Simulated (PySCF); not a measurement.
C4H9 (SMILES C[C+](C)C), charge +1, singlet, at a GFN2-xTB geometry.

Input for PySCF:
```python
from pyscf import gto, scf, dft

mol = gto.M(
    atom='''
C    -0.393034    1.375284    0.225055
C    -0.000000    0.000000    0.000000
C     1.359760   -0.417833    0.270185
C    -0.966725   -0.957450   -0.495240
H     0.257210    2.045904   -0.347836
H    -0.182466    1.656657    1.262959
H    -1.433914    1.582096   -0.009082
H     1.797401   -0.863043   -0.630377
H     1.357726   -1.252290    0.980418
H     2.002436    0.377666    0.637838
H    -1.395098   -0.598990   -1.437979
H    -0.568522   -1.959762   -0.628756
H    -1.834773   -0.988237    0.172816
''',
    basis='sto-3g',
    charge=1,
    spin=0,
    verbose=4,
)

mf = dft.RKS(mol)
mf.xc = 'lda,vwn'
mf.kernel()
```

Q: What does this run give for the Mulliken (on the basis functions themselves) charges in atom order, HOMO energy, number of basis functions?

A: 
- Mulliken (on the basis functions themselves) charges in atom order: C1 -0.30, C2 0.22, C3 -0.30, C4 -0.30, H5 0.20, H6 0.20, H7 0.17, H8 0.20, H9 0.20, H10 0.17, H11 0.20, H12 0.17, H13 0.20
- HOMO energy: -14.30 eV
- number of basis functions: 29
